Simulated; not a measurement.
```yaml
crystal:
  periodic: [false, false, false]
  atoms:
    - {symbol: Sn, position_ang: [0.949075, 1.824334, -1.476182]}
    - {symbol: Sn, position_ang: [-0.511136, -2.005400, -0.715922]}
    - {symbol: Sn, position_ang: [-0.118676, 1.069021, 2.639321]}
    - {symbol: Br, position_ang: [3.342216, 2.653888, -1.869081]}
    - {symbol: Br, position_ang: [0.185059, -1.395782, -3.080745]}
    - {symbol: Br, position_ang: [0.582166, -3.775465, 0.690269]}
    - {symbol: Br, position_ang: [-2.648277, -3.222124, -1.313745]}
    - {symbol: Br, position_ang: [1.758481, -0.424737, 0.042088]}
    - {symbol: Br, position_ang: [0.567508, 3.198340, 1.004573]}
    - {symbol: Br, position_ang: [-2.254400, 2.190703, 3.537323]}
    - {symbol: Br, position_ang: [-1.852026, -0.112758, 0.542101]}
basis:
  gaussian: {orbitals: def2-TZVP}
magnetization: {spin_polarized: true, initial_magnetization: 2}
hamiltonian: {xc: pbe0, dispersion: d4}
scf: {omitted_lower_state_checks: [starts]}
output: {orbitals: {seedname: orbitals}}
```

```sh
$ dft run in.yaml --threads 4 --pin off --events-out ev --progress --plain --max-ram 6963MiB
```

**Question.** Does this run fit into the memory that it is given?

**Answer.** No. It has 534 basis functions, and the program plans for 17 GiB where 7 GiB are given.

The PBE0-D4/def2-TZVP single point behind this (11 atoms in its input) lasted 24 s of wall time on 4 threads of Arm Neoverse N1. The host was shared, so the time is rough. The program was a development build.
